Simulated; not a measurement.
Results of a calculation; reference values are marked as such.
Effect of the nuclear size on the berkelium ion Bk3+, [Rn] 5f8. Level of theory: Dirac Kohn-Sham, BLYP, spin-unpolarised, spherical densities, finite nucleus; open shells fill j = l - 1/2 first; Fermi nuclear charge, rms radius 5.82 fm (a radial shooting solver on a logarithmic mesh with Libxc functionals). The rms radius is varied about that value; shifts are against it.

[
 {"rms radius (fm)": "5.0012", "total energy shift (eV)": "-155", "density at nucleus (e/bohr^3)": "1.042e+07", "1s1/2 shift (meV)": "-58900", "2s1/2 shift (meV)": "-10500", "5p1/2 shift (meV)": "-13.8", "6s1/2 shift (meV)": "-37.1", "6p1/2 shift (meV)": "-2.09", "5f7/2 shift (meV)": "3.07", "7s1/2 (empty) shift (meV)": "-6.31"},
 {"rms radius (fm)": "5.3384", "total energy shift (eV)": "-91.7", "density at nucleus (e/bohr^3)": "9.991e+06", "1s1/2 shift (meV)": "-34900", "2s1/2 shift (meV)": "-6220", "5p1/2 shift (meV)": "-8.21", "6s1/2 shift (meV)": "-22.0", "6p1/2 shift (meV)": "-1.24", "5f7/2 shift (meV)": "1.82", "7s1/2 (empty) shift (meV)": "-3.74"},
 {"rms radius (fm)": "5.8153", "total energy shift (eV)": "0", "density at nucleus (e/bohr^3)": "9.456e+06", "1s1/2 shift (meV)": "0.000", "2s1/2 shift (meV)": "0.000", "5p1/2 shift (meV)": "0.000", "6s1/2 shift (meV)": "0.000", "6p1/2 shift (meV)": "0.000", "5f7/2 shift (meV)": "0.000", "7s1/2 (empty) shift (meV)": "0.000"},
 {"rms radius (fm)": "6.1061", "total energy shift (eV)": "57.3", "density at nucleus (e/bohr^3)": "9.164e+06", "1s1/2 shift (meV)": "21800", "2s1/2 shift (meV)": "3880", "5p1/2 shift (meV)": "5.15", "6s1/2 shift (meV)": "13.7", "6p1/2 shift (meV)": "0.776", "5f7/2 shift (meV)": "-1.14", "7s1/2 (empty) shift (meV)": "2.33"},
 {"rms radius (fm)": "7.0598", "total energy shift (eV)": "252", "density at nucleus (e/bohr^3)": "8.344e+06", "1s1/2 shift (meV)": "96000", "2s1/2 shift (meV)": "17100", "5p1/2 shift (meV)": "22.7", "6s1/2 shift (meV)": "60.3", "6p1/2 shift (meV)": "3.43", "5f7/2 shift (meV)": "-5.00", "7s1/2 (empty) shift (meV)": "10.3"}
]

Slopes of the eigenvalues against <r^2> in GHz/fm^2, as finite differences over the two radii next to the reference (eigenvalue slopes, not the field-shift constants of lines): 1s1/2 1560000, 2s1/2 278000, 5p1/2 368, 6s1/2 982, 6p1/2 55.4, 5f7/2 -81.2, 7s1/2 (empty) 167.

Timing: 5 timed runs behind this needed 0.23 s of wall time each, on one thread (processor not recorded).
